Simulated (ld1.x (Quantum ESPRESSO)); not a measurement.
# Plane-wave convergence, TM potential for Am

```
Element                 : americium
Generator               : ld1.x (Quantum ESPRESSO) 7.5
Type                    : norm-conserving Troullier–Martins (Kleinman–Bylander form)
Functional              : LDA (PZ)
Relativity              : scalar-relativistic
Frozen core             : [Xe] 4f14 5d10
Valence charge          : 17
Reference configuration : 5f7 6s2 6p6 6d0.5 7s1.5 7p0
Partial waves           : 6p (bound): rc 1.80 bohr; 6d (bound): rc 4.20 bohr; 5f (bound): rc 0.95 bohr; 6s (bound): rc 1.45 bohr
Local potential         : the s channel
Core correction         : none
```

Occupied shells without a wave of their own: 7s. They enter only through the test configuration that unscreens the potential.

The pseudo-atom Hamiltonian at the reference potential is diagonalised in spherical Bessel functions j_l(qr) that vanish at 20 bohr, with q² up to the cutoff. All-electron valence levels (Ry): 6p -1.6735, 7p -0.0738, 6d -0.0912, 5f -0.1789, 6s -3.7333, 7s -0.2935.

**Question.** How do the lowest levels (Ry) of each channel move with the cutoff, and are there ghosts?

**Answer.**

| cutoff (Ry) | p #1 | p #2 | d #1 | d #2 | f #1 | s #1 | s #2 | Σ f·Δε (mRy) |
| --- | --- | --- | --- | --- | --- | --- | --- | --- |
| 8 | -1.5705 | -0.0681 | -0.0917 | 0.0527 | 0.0924 | -2.9558 | -0.2123 | 4236.1 |
| 15 | -1.6103 | -0.0700 | -0.0934 | 0.0525 | 0.0923 | -3.4885 | -0.2646 | 2852.6 |
| 21 | -1.6548 | -0.0727 | -0.0934 | 0.0525 | 0.0923 | -3.6677 | -0.2895 | 2189.4 |
| 35 | -1.6736 | -0.0741 | -0.0934 | 0.0525 | 0.0923 | -3.6878 | -0.2934 | 2030.3 |
| 50 | -1.6762 | -0.0742 | -0.0934 | 0.0525 | 0.0922 | -3.7244 | -0.2967 | 1936.5 |
| 60 | -1.6770 | -0.0742 | -0.0934 | 0.0525 | 0.0921 | -3.7319 | -0.2977 | 1913.9 |
| 90 | -1.6772 | -0.0743 | -0.0934 | 0.0525 | 0.0395 | -3.7338 | -0.2980 | 1540.4 |
| 120 | -1.6773 | -0.0743 | -0.0934 | 0.0525 | -0.1189 | -3.7350 | -0.2982 | 428.7 |
| 180 | -1.6773 | -0.0743 | -0.0934 | 0.0525 | -0.1755 | -3.7351 | -0.2982 | 32.2 |
| 230 | -1.6773 | -0.0743 | -0.0934 | 0.0525 | -0.1799 | -3.7351 | -0.2982 | 1.3 |
| 350 | -1.6773 | -0.0743 | -0.0934 | 0.0525 | -0.1801 | -3.7351 | -0.2982 | 0.1 |
| 400 | -1.6773 | -0.0743 | -0.0934 | 0.0525 | -0.1801 | -3.7351 | -0.2982 | 0.0 |

Result: no extra level below or beside the all-electron valence levels (p, d, f, s tested); 10 mRy is reached at 200 Ry and 1 mRy at 260 Ry.

1 of 9 tests not solved or not reliable.

The run behind this took 6.1 s (wall time) on one thread (processor not recorded).
